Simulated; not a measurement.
`O=CO[SiH2]CO` and `O=CO[SiH3]` differ in one atom or group.

PBE0-D4/def2-TZVP geometries, multiplicity 1. Each molecule was computed in one conformer, which needn't be the lowest.

```json
{"property": "size of the dipole moment (B3LYP/def2-TZVPP) / D", "`O=CO[SiH2]CO`": "1.30"}
{"property": "LUMO energy (PBE0/def2-TZVPP) / eV", "`O=CO[SiH2]CO`": "-0.34"}
{"property": "LUMO energy (PBE/def2-TZVPP) / eV", "`O=CO[SiH2]CO`": "-1.50"}
{"property": "size of the dipole moment (ωB97M-V/def2-TZVPP) / D", "`O=CO[SiH2]CO`": "1.32"}
{"property": "HOMO–LUMO gap (ωB97M-V/def2-TZVPP) / eV", "`O=CO[SiH2]CO`": "12.41"}
{"property": "HOMO energy (ωB97M-V/def2-TZVPP) / eV", "`O=CO[SiH2]CO`": "-10.64"}
```

Task: Give the same properties after the change, and the shifts. (Best estimate.)

Result: the program gave:
```
                                          property  `O=CO[SiH3]`  shift
  size of the dipole moment (B3LYP/def2-TZVPP) / D          1.55   0.25
                LUMO energy (PBE0/def2-TZVPP) / eV         -0.37  -0.03
                 LUMO energy (PBE/def2-TZVPP) / eV         -1.55  -0.05
size of the dipole moment (ωB97M-V/def2-TZVPP) / D          1.54   0.22
           HOMO–LUMO gap (ωB97M-V/def2-TZVPP) / eV         12.84   0.43
             HOMO energy (ωB97M-V/def2-TZVPP) / eV        -11.08  -0.44
```

Dipoles are sizes alone; their direction can turn.

B3LYP here is the variant with VWN-RPA as its local correlation; programs differ in this.

Positive LUMOs are unbound, so they and the gaps depend on the basis.

Wall-clock times of runs on species here (8 to 12 atoms): PBE0-D4/def2-TZVPP single point (2 runs), 2.3 to 3.2 s each on 2 to 4 threads; B97M-V/def2-TZVPP single point, 8.5 s on 2 threads; wB97M-V/def2-TZVPP single point (2 runs), 8.5 to 13 s each on 2 to 4 threads; PBE0-D4/def2-TZVP relaxation (2 runs), 23 to 38 s each on 2 to 4 threads; PBE0-D4/def2-TZVP vibrational analysis, 78 s on 2 threads. The processor was Arm Neoverse V2. The hosts were shared, and the program was a development build.
